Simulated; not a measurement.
Program: an electronic-structure code. Geometries: PBE0-D4/def2-TZVP. ΔE: electronic, gas phase. CCSD(T)/CBS adds triple-zeta CCSD(T) − MP2 to the extrapolated MP2 energy (def2 sets, frozen cores). This one scheme is used for every species. Functionals use def2-TZVPP. B3LYP here is the variant with VWN-RPA as its local correlation; programs differ in this. For Ge outer-core shells are correlated without core-valence functions, which leaves a few kJ/mol of doubt a bond. Scalar relativity is left out up to krypton. One conformer a species, not always the lowest.

`N[CH2][GeH]([OH])[F]` + CH₃OH → `C[O][GeH]([OH])[F]` + CH₃NH₂  (ligand exchange at a Ge–C bond)

```tsv
species	B3LYP energy (Eh)
`N[CH2][GeH]([OH])[F]`	-2348.77129
CH₃OH	-115.77851
`C[O][GeH]([OH])[F]`	-2368.66957
CH₃NH₂	-95.90427
```

(1) Work out ΔE.

Largest T1 diagnostic among the species: 0.012.

Answers

(1) ΔE = (-2368.66957) + (-95.90427) − (-2348.77129) − (-115.77851) = -0.02404 Eh = -63.1 kJ/mol. CCSD(T)/CBS gives -60.4 kJ/mol.

In def2-TZVPP, CCSD(T) changes the Hartree–Fock value by +12.2 kJ/mol (the triples alone add +0.2 kJ/mol) and MP2 changes it by +11.4 kJ/mol.

Wall-clock times of runs on species here (6 to 11 atoms): PBE0-D4/def2-TZVPP single point (4 runs), 1.1 to 4 s each on 2 to 4 threads; PBE0-D4/def2-TZVP vibrational analysis (2 runs), 25 to 29 s each on 2 threads. They ran on AMD EPYC 7R13 or Arm Neoverse V1 (where recorded). Some hosts were shared, so the times are rough. The program was a development build.
